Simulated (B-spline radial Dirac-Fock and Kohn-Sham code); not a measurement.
Calculated with a radial finite-basis atomic code, using the Dirac equation of a negative muon with reduced mass in the field of a spherical finite nucleus, with the Uehling potential to all orders; nuclear polarisation, deformation, hyperfine structure, self-energy, higher-order vacuum polarisation, relativistic recoil and electron screening are left out. The nuclear charge is a Fermi distribution (skin thickness 2.3 fm).

Question: A muonic atom of atomic mass 228.04 u emits these computed lines: 2p3/2 → 1s1/2 6150 keV, 3d5/2 → 2p3/2 2753 keV, 4f7/2 → 3d5/2 1057 keV, 5g9/2 → 4f7/2 486.3 keV. Which element is it, and what rms charge radius was used?

Answer: Francium (Z = 87, nuclide ²²⁸Fr); the high transitions hardly feel the nucleus and fix Z. The 2p → 1s line lies 12400 keV below the value for a point nucleus without QED, which for this nuclear model gives a radius near 5.74 fm (5.7399 fm was used).
